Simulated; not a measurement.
`CO[Si](C)(O)Cl` + SiH₄ → `C[Si](O)([SiH3])Cl` + CH₃OH  (formal exchange of groups at the Si–O bond)

Computed with an electronic-structure code on PBE0-D4/def2-TZVP structures; ΔE is electronic, products minus reactants. CBS: MP2 limit from def2 TZ/QZ plus the TZ coupled-cluster correction, frozen cores. This one scheme is used for every species. Functionals use def2-TZVPP. B3LYP here is the variant with VWN-RPA as its local correlation; programs differ in this. Each species was taken in one conformer, which may not be the lowest.

```csv
level,ΔE (kJ/mol)
ωB97M-V,133.9
B3LYP,127.1
SCS-MP2/def2-TZVPP,138.2
SCS-MP2/def2-QZVPP,136.9
```

Problem. What does CCSD(T)/CBS give? (An estimate is asked.)

Solution. Computed: +128.1 kJ/mol. The listed levels differ from it by 5.8, -1.0, 10.1, 8.8 kJ/mol.

Largest T1 diagnostic among the species: 0.011.

In def2-TZVPP, CCSD(T) changes the Hartree–Fock value by −17.2 kJ/mol (the triples alone add −2.1 kJ/mol) and MP2 changes it by −11.7 kJ/mol. From PBE to PBE0 (25 % exact exchange), in def2-TZVPP and without D4, ΔE moves by +7.7 kJ/mol.

CCSD(T)/CBS has its own doubt, a few kJ/mol and more with outer-core shells, so smaller differences from it don't rank the levels.

Wall-clock times of runs on species here: CCSD(T)/def2-QZVPP single point (2 runs), 12 to 87 s each. They ran on 2 threads (processor not recorded). Development build of the program.
